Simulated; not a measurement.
Species: Cs. Configuration: [Xe] 5d1 (not the ground configuration). Method: Dirac Kohn-Sham, revPBE, spin-unpolarised, spherical densities, finite nucleus; open shells are shared between the two j in proportion to 2j + 1; Fermi nuclear charge, rms radius 4.8041 fm; computed with a radial shooting solver on a logarithmic mesh with Libxc functionals.

Spin-orbit splittings of the eigenvalues, e(l+1/2) - e(l-1/2), with zeta = 2 splitting/(2l+1) and mean radii in bohr:

shell  occ.  splitting (eV)  zeta (eV)  <r> j=l-1/2  <r> j=l+1/2
2p        6           352.2      234.8      0.09403      0.09992
3p        6           67.51      45.01       0.2887       0.3004
3d       10           14.33      5.733       0.2713       0.2751
4p        6           13.76      9.170       0.7206       0.7480
4d       10           2.284     0.9135       0.8305       0.8408
5p        6           1.617      1.078        2.023        2.119
5d        1         0.03230    0.01292        6.799        7.124

Cost: the calculation behind this took 0.24 s (wall time) on one thread (processor not recorded).
